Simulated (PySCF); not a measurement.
## Finite-field polarisability of Ar⁺ (argon, charge +1)

[Ne] 3s2 3p5, 2P determinant. All numbers are calculated (PySCF 2.14, the spin-free X2C one-electron Hamiltonian (Gaussian nucleus), in aug-cc-pVTZ-DK (6s5p3d2f, 50 functions)). Frozen: [Ne]. Energy changes in a uniform field (μhartree):

| axis | F (au) | HF | MP2 | CCSD | CCSD(T) |
| --- | --- | --- | --- | --- | --- |
| x | 0.0055 | -100.076 | -100.673 | -100.342 | -100.512 |
| x | 0.011 | -400.335 | -402.730 | -401.405 | -402.084 |
| y | 0.0054 | -99.003 | -100.264 | -100.046 | -100.297 |
| y | 0.0108 | -396.077 | -401.130 | -400.257 | -401.262 |

By symmetry the remaining axis equals y.

Task: Derive α along x at CCSD(T) from the two fields.

Result: With ΔE = −αF²/2 − γF⁴/24, α = −(16 ΔE(F) − ΔE(2F))/(6F²) = 6.645 bohr³.

Task: And the mean polarisability at each level?

Result: The components xx, yy, zz at CCSD(T) are 6.645, 6.879, 6.879, the third axis being equal by symmetry to one of the two computed. Means: HF 6.732, MP2 6.803, CCSD 6.786, CCSD(T) 6.801 bohr³.
